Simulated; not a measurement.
Values are calculated unless marked as measured or tabulated.
All-electron atom: Re43+ in [Ar] 3d10 4s1.5 4p2 4d0.5 (fractional occupations, a model configuration).

Code: a radial shooting solver on a logarithmic mesh with Libxc functionals. Model: Dirac Kohn-Sham, PBE, spin-unpolarised, spherical densities, point nucleus; open shells are shared between the two j in proportion to 2j + 1.

Energy parts (eV):
| part | energy |
|---|---|
| total | -421231.18 |
| kinetic | 480355.43 |
| electron-nucleus | -980264.80 |
| Hartree | 85546.92 |
| exchange-correlation | -6868.74 |

Orbitals (lengths in bohr, moments of r in powers of bohr; <r^-3> diverges for s and p1/2; r(max) is where P^2 peaks):
[
 {"orbital": "1s1/2", "occ.": "2", "eigenvalue (eV)": "-73666.04", "<r^-3>": "-", "<r^2>": "0.0004477", "r(max)": "0.01123", "<r>": "0.01803"},
 {"orbital": "2s1/2", "occ.": "2", "eigenvalue (eV)": "-14472.38", "<r^-3>": "-", "<r^2>": "0.006794", "r(max)": "0.06466", "<r>": "0.07546"},
 {"orbital": "2p1/2", "occ.": "2", "eigenvalue (eV)": "-13943.62", "<r^-3>": "-", "<r^2>": "0.004842", "r(max)": "0.04798", "<r>": "0.06236"},
 {"orbital": "2p3/2", "occ.": "4", "eigenvalue (eV)": "-12499.06", "<r^-3>": "17160", "<r^2>": "0.006031", "r(max)": "0.05490", "<r>": "0.07040"},
 {"orbital": "3s1/2", "occ.": "2", "eigenvalue (eV)": "-4851.603", "<r^-3>": "-", "<r^2>": "0.04301", "r(max)": "0.1807", "<r>": "0.1938"},
 {"orbital": "3p1/2", "occ.": "2", "eigenvalue (eV)": "-4620.651", "<r^-3>": "-", "<r^2>": "0.03926", "r(max)": "0.1690", "<r>": "0.1837"},
 {"orbital": "3p3/2", "occ.": "4", "eigenvalue (eV)": "-4295.004", "<r^-3>": "4069", "<r^2>": "0.04520", "r(max)": "0.1827", "<r>": "0.1976"},
 {"orbital": "3d3/2", "occ.": "4", "eigenvalue (eV)": "-3916.569", "<r^-3>": "707.3", "<r^2>": "0.03459", "r(max)": "0.1425", "<r>": "0.1721"},
 {"orbital": "3d5/2", "occ.": "6", "eigenvalue (eV)": "-3844.929", "<r^-3>": "599.5", "<r^2>": "0.03619", "r(max)": "0.1463", "<r>": "0.1764"},
 {"orbital": "4s1/2", "occ.": "1.5", "eigenvalue (eV)": "-2319.562", "<r^-3>": "-", "<r^2>": "0.1696", "r(max)": "0.3838", "<r>": "0.3882"},
 {"orbital": "4p1/2", "occ.": "0.666667", "eigenvalue (eV)": "-2220.588", "<r^-3>": "-", "<r^2>": "0.1673", "r(max)": "0.3789", "<r>": "0.3841"},
 {"orbital": "4p3/2", "occ.": "1.33333", "eigenvalue (eV)": "-2113.369", "<r^-3>": "1374", "<r^2>": "0.1848", "r(max)": "0.4004", "<r>": "0.4040"},
 {"orbital": "4d3/2", "occ.": "0.2", "eigenvalue (eV)": "-1956.922", "<r^-3>": "235.4", "<r^2>": "0.1746", "r(max)": "0.3823", "<r>": "0.3906"},
 {"orbital": "4d5/2", "occ.": "0.3", "eigenvalue (eV)": "-1933.423", "<r^-3>": "198.2", "<r^2>": "0.1795", "r(max)": "0.3882", "<r>": "0.3962"}
]

The highest occupied level is 4d5/2 at -1933.4 eV. The density falls to 0.001 e/bohr^3 at r = 0.97 bohr. Summed over all electrons, <r^2> = 1.450 bohr^2, which gives a Langevin (diamagnetic) susceptibility term of -1.15 x 10^-6 cm^3/mol.

The calculation behind this took 0.13 s (wall time) on one thread (processor not recorded).
